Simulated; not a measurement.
Effect of the nuclear size on neutral meitnerium, [Rn] 5f14 6d7 7s2. Method: Dirac Kohn-Sham, exchange-only LDA, spin-unpolarised, spherical densities, finite nucleus; open shells are shared between the two j in proportion to 2j + 1; Fermi nuclear charge, rms radius 6.02 fm; computed with a radial shooting solver on a logarithmic mesh with Libxc functionals. The rms radius is varied about that value; shifts are against it.

| rms radius (fm) | total energy shift (eV) | density at nucleus (e/bohr^3) | 1s1/2 shift (meV) | 2s1/2 shift (meV) | 6s1/2 shift (meV) | 6p1/2 shift (meV) | 7s1/2 shift (meV) | 6d5/2 shift (meV) | 7p1/2 (empty) shift (meV) |
|---|---|---|---|---|---|---|---|---|---|
| 5.0625 | -589 | 3.09e+07 | -213000 | -43800 | -199 | -19.8 | -18.3 | 7.94 | 1.28 |
| 5.532 | -302 | 2.863e+07 | -109000 | -22400 | -102 | -10.2 | -9.37 | 4.07 | 0.657 |
| 6.0196 | 0 | 2.662e+07 | 0.000 | 0.000 | 0.000 | 0.000 | 0.000 | 0.000 | 0.000 |
| 6.2423 | 139 | 2.58e+07 | 50400 | 10300 | 46.9 | 4.72 | 4.31 | -1.88 | -0.302 |
| 6.9105 | 561 | 2.363e+07 | 203000 | 41600 | 189 | 19.1 | 17.3 | -7.56 | -1.21 |

Slopes of the eigenvalues against <r^2> in GHz/fm^2, as finite differences over the two radii next to the reference (eigenvalue slopes, not the field-shift constants of lines): 1s1/2 4620000, 2s1/2 947000, 6s1/2 4300, 6p1/2 431, 7s1/2 396, 6d5/2 -172, 7p1/2 (empty) -27.7.

Cost: 5 timed runs behind this took 0.17 to 0.18 s of wall time each (median 0.18 s), on one thread (processor not recorded).
